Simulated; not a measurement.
Input (CCSD(T)/aug-cc-pVDZ):

Input:
```yaml
crystal:
  periodic: [false, false, false]
  atoms:
    - {symbol: O, position_ang: [-1.05752451, -0.01592736, -0.05367498]}
    - {symbol: H, position_ang: [-1.26037887, 0.85551842, 0.34715648]}
    - {symbol: H, position_ang: [-1.15319404, -0.67761238, 0.66373553]}
    - {symbol: O, position_ang: [1.05733295, -0.02561551, 0.05369969]}
    - {symbol: H, position_ang: [1.26821314, 0.84344485, -0.34816737]}
    - {symbol: H, position_ang: [1.14689228, -0.68900791, -0.66292238]}
basis:
  gaussian:
    orbitals: aug-cc-pVDZ
total_charge: 1
magnetization: {spin_polarized: true, initial_magnetization: 1}
correlation: {method: ccsd_t, electrons: outside_noble_gas}
output: {forces: true}
```

End of the output:

```
cycle  12  -11.83261249 eV  change   -1.4e-6 eV  update   4.1e-6
cycle  13  -11.83260930 eV  change    3.2e-6 eV  update   1.3e-6
cycle  14  -11.83260948 eV  change   -1.8e-7 eV  update   4.5e-7
perturbative correction -0.30983502 eV, -0.0113862270 hartree
WARN: these amplitudes may be one of several solutions (largest doubles amplitude 0.04, level shift 3.19 eV)
the calculation of the forces begins
densities: 0.94 GiB planned
Total energy: -4140.31219959 eV, -152.1536669305 hartree
Atom 0 at    -1.057525    -0.015927    -0.053675 Å, force     0.421846    -0.075376    -0.356859 eV/Å
Atom 1 at    -1.260379     0.855518     0.347156 Å, force     0.027599     0.119463     0.133053 eV/Å
Atom 2 at    -1.153194    -0.677612     0.663736 Å, force     0.026275    -0.046308     0.178093 eV/Å
Atom 3 at     1.057333    -0.025616     0.053700 Å, force    -0.422522    -0.071058     0.356946 eV/Å
Atom 4 at     1.268213     0.843445    -0.348167 Å, force    -0.026497     0.119554    -0.133196 eV/Å
Atom 5 at     1.146892    -0.689008    -0.662922 Å, force    -0.026702    -0.046275    -0.178038 eV/Å
Dipole moment:     0.000653     0.141634    -0.000084 e Å
```

It need not be the lowest isomer of its formula.

The program attaches cautions to this result: other roots.
